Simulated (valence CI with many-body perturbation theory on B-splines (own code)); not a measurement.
Level structure of Rg LXXII

Calculated by configuration interaction combined with many-body perturbation theory (CI+MBPT): four valence electrons over a frozen Dirac-Fock core [Kr], a basis of 7 s, 7 p, 8 d, 6 f, 4 g, 1 h functions for each j, with the one-electron correlation potential Σ1, the two-electron term Σ2, the three-electron term Σ3, Breit, model QED; selected CI, second order for the rest, scaled by the run's own slope (own B-spline code, finite nucleus).

No measured spectrum was set against this ion. As an estimate, large intervals hold to a few tenths of a per cent, small ones and those within an open d or f shell to about a per cent. The list stops below the first excitations out of the core. Only levels of the ground parity were solved; by the run's estimate the other parity begins above the list, which can be wrong where configurations are misplaced. The start configuration was taken from a lighter ion of the sequence.

Levels 1 to 5 of 5, with energies above the lowest level, (4d3/2^4) J=0. "Leading %" is the weight of the configuration and term that name the level; weights of strongly mixed levels are sums over their largest components and can fall short, so below about 35 % the name and the second component can differ from the true leading terms, or belong to a minority configuration. In the jj column 3d3/2^4 stands for four electrons in 3d with j = 3/2. Lifetimes count E1, E2, E3, M1 and M2 decay at the calculated energies, and are blank where another channel may lead or the interval is too uncertain; long ones can be off by a factor of two.

```
No.  Configuration  Term  J  E (eV)  Leading %  Lifetime  Second component             Leading jj
  1            4d⁴    ³P  0    0.00         62                 21 % 4d⁴ ⁵D        4d3/2^4 (100 %)
  2            4d⁴    ⁵D  1  145.14         51   28.0 ns       49 % 4d⁴ ³P  4d3/2^3 4d5/2 (100 %)
  3            4d⁴    ¹G  4  153.74         28                 27 % 4d⁴ ³F  4d3/2^3 4d5/2 (100 %)
  4            4d⁴    ¹D  2  156.64         22   10.4 μs       21 % 4d⁴ ³D   4d3/2^3 4d5/2 (99 %)
  5            4d⁴    ³F  3  158.52         32                 20 % 4d⁴ ³G  4d3/2^3 4d5/2 (100 %)
```

The ionisation energy to 4d³ ²D3/2 of the next ion comes out as 5445.5 eV. All 5 levels together are meant to be complete up to 249.23 eV.

Time and hardware: the run behind this took 30 s of wall time on one thread of Arm Neoverse V2. The host was shared with other jobs, which can slow a run.
